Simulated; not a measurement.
Program: an electronic-structure code. Geometries: PBE0-D4/def2-TZVP. ΔE: electronic, gas phase. CBS: MP2 limit from def2 TZ/QZ plus the TZ coupled-cluster correction, frozen cores. This one scheme is used for every species. DFT in def2-TZVPP. For Se outer-core shells are correlated without core-valence functions, which leaves a few kJ/mol of doubt a bond. Scalar relativity is left out up to krypton. One conformer a species, not always the lowest.

`C[Se]CN` + `BCl` → `C[Se]BCl` + CH₃NH₂  (formal exchange of groups at the Se–C bond)

`C[Se]CN`:

```xyz
11

C     0.834    1.407    0.593
Se    1.434   -0.042   -0.552
C    -0.091   -1.262   -0.202
N    -1.386   -0.857   -0.646
H    -0.118    1.807    0.245
H     1.585    2.193    0.536
H     0.750    1.066    1.625
H     0.206   -2.189   -0.694
H    -0.108   -1.442    0.873
H    -1.720   -0.046   -0.144
H    -1.387   -0.636   -1.634
```

`BCl`:

Cartesian coordinates in Å:
```
B -0.090 0.051 0.112
Cl 0.932 -0.526 -1.163
H -0.863 -0.711 0.601
H 0.021 1.187 0.450
```

`C[Se]BCl`:

Cartesian coordinates in Å:
```
C -1.050 0.790 0.398
Se 0.217 -0.506 1.119
B 1.207 -0.908 -0.456
Cl 2.519 -2.058 -0.382
H -0.923 1.733 0.926
H -0.855 0.924 -0.663
H -2.059 0.412 0.550
H 0.944 -0.385 -1.493
```

CH₃NH₂:

```xyz
7

C     0.441   -0.038   -0.356
N    -0.566   -0.219    0.675
H     0.319    0.859   -0.981
H     0.444   -0.907   -1.017
H     1.429    0.013    0.108
H    -1.489   -0.279    0.265
H    -0.578    0.572    1.306
```

**Question.** Is it downhill or uphill in electronic energy at CCSD(T)/CBS, and by how much? (An estimate is asked.)

**Answer.** The program gave: Downhill: ΔE = -1.14 eV.

**Question.** What do these levels give: PBE-D4, ωB97X-V, ωB97M-V, B2PLYP, PBE, r2SCAN, PBE0, HF/def2-TZVPP, CCSD(T)/def2-TZVPP, HF/def2-QZVPP, SCS-MP2/def2-QZVPP, CCSD/CBS(def2)? (Best estimate.)

**Answer.** Computed: PBE-D4 -1.15, ωB97X-V -1.10, ωB97M-V -1.11, B2PLYP -1.12, PBE -1.16, r2SCAN -1.16, PBE0 -1.17, HF/def2-TZVPP -1.07, CCSD(T)/def2-TZVPP -1.12, HF/def2-QZVPP -1.06, SCS-MP2/def2-QZVPP -1.11, CCSD/CBS(def2) -1.14 eV.

Largest T1 diagnostic among the species: 0.012.

In def2-TZVPP, CCSD(T) changes the Hartree–Fock value by −0.05 eV (the triples alone add −0.01 eV) and MP2 changes it by −0.08 eV.

Wall times of runs on species here (4 to 11 atoms): PBE-D4/def2-TZVPP single point (4 runs), 0.6 to 1.9 s each on 2 to 4 threads; wB97X-V/def2-TZVPP single point (4 runs), 1.5 to 6 s each on 2 to 4 threads; wB97M-V/def2-TZVPP single point (4 runs), 1.9 to 8.5 s each on 2 to 4 threads; CCSD(T)/def2-QZVPP single point, 6.5 s on 2 threads; MP2/def2-QZVPP single point (3 runs), 4.9 to 14 s each on 2 to 4 threads; CCSD(T)/def2-TZVPP single point (4 runs), 1.1 to 75 s each on 2 to 4 threads. They ran on AMD EPYC 9R45 or Arm Neoverse V1 (where recorded). Some hosts were shared, so the times are rough. The program was a development build.
